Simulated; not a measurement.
Reactions of CH9BSiSn, SMILES `[SiH3]B[CH2][SnH3]`.

Computed with an electronic-structure code on PBE0-D4/def2-TZVP structures; ΔE is electronic, products minus reactants. CCSD(T)/CBS is the MP2 limit (def2-TZVPP, def2-QZVPP) plus CCSD(T) − MP2 in def2-TZVPP, frozen cores. This one scheme is used for every species. def2 core potentials past Kr. For Sn outer-core shells are correlated without core-valence functions, which leaves a few kJ/mol of doubt a bond. Each species was taken in one conformer, which may not be the lowest.

Task: Order these by ΔE at CCSD(T)/CBS, lowest first. (Estimate.)
A. `[SiH3]B[CH2][SnH3]` + `C=C(F)F` → `C=C(F)B[SiH3]` + `F[CH2][SnH3]`
B. `[SiH3]B[CH2][SnH3]` + H₂ → `B[CH2][SnH3]` + SiH₄
C. `[SiH3]B[CH2][SnH3]` + `N=CCO` → `N=C[CH2][SnH3]` + `OCB[SiH3]`
D. `[SiH3]B[CH2][SnH3]` + `CSS` → `CS[S][SnH3]` + `CB[SiH3]`
E. `[SiH3]B[CH2][SnH3]` + `C=C[Si](O)(O)O` → `C=C[Si](O)(O)O[SiH3]` + `B[CH2][SnH3]`
F. `[SiH3]B[CH2][SnH3]` + `[SiH3]OBCl` → `[SiH3]BO[SiH3]` + `ClB[CH2][SnH3]`
G. `[SiH3]B[CH2][SnH3]` + `B[SiH](C)Cl` → `ClB[CH2][SnH3]` + `B[SiH](C)[SiH3]`
H. `[SiH3]B[CH2][SnH3]` + `C[SiH2]Cl` → `C[SiH](Cl)[SnH3]` + `CB[SiH3]`

Result: E (-112.4 kJ/mol), D (-39.4 kJ/mol), B (-29.4 kJ/mol), G (-13.9 kJ/mol), H (+1.6 kJ/mol), F (+17.9 kJ/mol), C (+60.7 kJ/mol), A (+71.7 kJ/mol).

Largest T1 diagnostic: 0.014, for `[SiH3]BO[SiH3]`.

Wall-clock times of runs on species here (2 to 15 atoms): PBE0-D4/def2-TZVPP single point (22 runs), 0.05 to 5 s each on 2 to 4 threads, plus one NVIDIA H100 GPU for one of the runs; PBE0-D4/def2-TZVP vibrational analysis (19 runs), 0.15 s to 3.9 min each on 2 to 4 threads. They ran on various AMD EPYC, Arm Neoverse and Intel Xeon processors (where recorded). Some hosts and some GPUs were shared, and the program was a development build.
